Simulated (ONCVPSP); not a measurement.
silver: ONCV pseudisation with PBE, scalar-relativistic reference atom.

ONCVPSP 4.0.1 was run on this input:

```
# ATOM AND REFERENCE CONFIGURATION
# atsym  z   nc   nv     iexc    psfile
  Ag 47.00    8    1        4      upf
#
#   n    l    f
    1    0    2.00
    2    0    2.00
    2    1    6.00
    3    0    2.00
    3    1    6.00
    3    2   10.00
    4    0    2.00
    4    1    6.00
    4    2   10.00
#
# PSEUDOPOTENTIAL AND OPTIMIZATION
# lmax
    2
#
#   l,   rc,      ep,       ncon, nbas, qcut
    0    1.50    0.02    4    9    5.30
    1    1.50    0.22    4    7    5.80
    2    1.45    0.00    4    8   11.90
#
# LOCAL POTENTIAL
# lloc, lpopt,  rc(5),   dvloc0
    4    3    1.10    0.00
#
# VANDERBILT-KLEINMAN-BYLANDER PROJECTORs
# l, nproj, debl
    0    2    1.00
    1    2    2.30
    2    2    2.20
#
# MODEL CORE CHARGE
# icmod, fcfact, rcfact
    1    0.65    0.00
#
# LOG DERIVATIVE ANALYSIS
# epsh1, epsh2, depsh
   -2.00    5.00    0.02
#
# OUTPUT GRID
# rlmax, drl
    6.00    0.01
#
# TEST CONFIGURATIONS
# ncnf
    4
# nvcnf
#   n    l    f
    2
    4    2   10.00
    5    0    1.00
#
    1
    4    2    9.00
#
    1
    4    2    8.00
#
    2
    4    2    9.00
    5    0    2.00
#
```

Command:

```bash
oncvpsp.x < Ag.dat > Ag.out
```

Resulting log (shortened: citation, most of the input echo, consistency checks and plot data are left out):

```
ONCVPSP  (Optimized Norm-Conservinng Vanderbilt PSeudopotential)
scalar-relativistic version 4.0.1

#   n    l    f        energy (Ha)
    1    0    2.00    -9.3117794E+02
    2    0    2.00    -1.3735472E+02
    2    1    6.00    -1.2323165E+02
    3    0    2.00    -2.5424592E+01
    3    1    6.00    -2.0785926E+01
    3    2   10.00    -1.3471876E+01
    4    0    2.00    -3.7953436E+00
    4    1    6.00    -2.4557366E+00
    4    2   10.00    -5.7471253E-01

Reference configufation results
  iterations    26
  all-electron total energy (Ha)   -5.31574974D+03

Begin loop to  construct optimized pseudo wave functions
and semi-local pseudopoentials for all angular momenta

   Wellstate for l =  0  n =  6
     eigenvalue =   0.0200
     asymptotic potential =   0.5200
     half-point radius =  8.3060

   Wellstate for l =  0  n =  6
     eigenvalue =   1.0200
     asymptotic potential =   1.5200
     half-point radius =  3.2546

Calculating optimized projector #   1

 for l=   0

    Fraction of norm inside rc  0.027641
    Optimizing pswf for qcut=   5.30 a_B^-1,  ecut=  14.06 Ha

optimize: ERROR ps0norm > uunorm, code will stop
```

The run stopped because the continuity conditions at rc already need more norm inside rc than the all-electron wave has, so norm conservation cannot be met.

The run took about 0.32 s on one core of a shared server CPU.
